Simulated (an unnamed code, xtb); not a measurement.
One start relaxed at several levels (xtb for GFN2-xTB, else the unnamed code in def2-TZVP; the unnamed code runs restricted): GeCl3(OH), start shape: square planar, trans Cl/Cl, Cl/O.

```xyz
6

Ge    -0.3387    -0.0427    -0.0201
Cl    -0.4515     1.5296    -1.4633
Cl    -2.3683     0.3255     0.5397
Cl    -0.2259    -1.6151     1.4232
O      1.3617    -0.3512    -0.4891
H      2.0227     0.1540     0.0097
```
Charge 0, spin multiplicity 1.

The start has about Cs symmetry, which a relaxation tends to keep; saddle points are then followed down their imaginary modes, and whether a run stops on one can hang on numerical noise. Bonds are judged by distance (1.2 times the sum of covalent radii, 1.32 for bridging hydrogen, 1.5 where pieces are held stiffly; atoms across a flat four-ring of two O, N, S or halogen bridges, and doubly bridged s-block atoms, are not joined).

```csv
level,first stationary point,lowering from it (kcal/mol),final structure,point group,Cl–Ge bonds (Å),Ge–O bonds (Å),O–H bonds (Å),lowest mode (cm⁻¹),"rough cost (core-s, shared machine)"
GFN2-xTB,minimum,0.0,"same bonds, tetrahedral",Cs,2.089 to 2.121,1.745,0.957,108,-
PBE,"first-order saddle, 96i cm⁻¹",0.2,"same bonds, tetrahedral",Cs,2.131 to 2.150,1.773,0.975,84,500
PBE0,"first-order saddle, 101i cm⁻¹",0.2,"same bonds, tetrahedral",Cs,2.109 to 2.125,1.747,0.962,88,1000
```
